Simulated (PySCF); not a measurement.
Two-component Hartree-Fock for Fr⁸⁴⁺ (francium, charge +84)

Start: [He] 2s1; 2s1/2 filled at m_j = +1/2. Calculated with PySCF 2.14 in an even-tempered Gaussian basis (16 s from 82 bohr⁻², ratio 2.4; 13 p from 110 bohr⁻², ratio 2.4; 5 d from 330 bohr⁻², ratio 2.6; 4 f from 490 bohr⁻², ratio 2.6): generalised Hartree-Fock with the X2C-1e Hamiltonian and a Gaussian nucleus; one run each with spin-orbit coupling (SO) switched off, then screened by Boettger's factors.

| spinor shell | electrons | ε, spin-free (eV) | ε, screened SO (eV) | weight of nominal j (screened SO) | rms radius, screened SO (bohr) |
| --- | --- | --- | --- | --- | --- |
| 1s1/2 | 2 | -113582.4 | -113582.4 | 1.000 | 0.0165 |
| 2s1/2 | 1 | -28730.7 | -28730.7 | 1.000 | 0.0643 |

```json
{"quantity": "E (hartree)", "spin-free": "-9516.90562", "screened SO": "-9516.90562"}
{"quantity": "M_J", "spin-free": "1/2", "screened SO": "1/2"}
{"quantity": "⟨J²⟩", "spin-free": "0.750", "screened SO": "0.750"}
{"quantity": "⟨L²⟩", "spin-free": "0.000", "screened SO": "0.000"}
{"quantity": "⟨S²⟩", "spin-free": "0.750", "screened SO": "0.750"}
```

Each row is a mean over spinors that exchange with the open shell spreads, by up to 97.476 eV (1s1/2).

Breit and QED terms are absent; they matter most for the inner s and p1/2 levels.

Densities and radii are taken from the X2C orbitals without a picture-change correction, which distorts them close to the nucleus.

Without spin-orbit coupling the j labels of p, d and f shells carry no meaning; the spin-free column gives the mean over the occupied spinors of each nl shell.
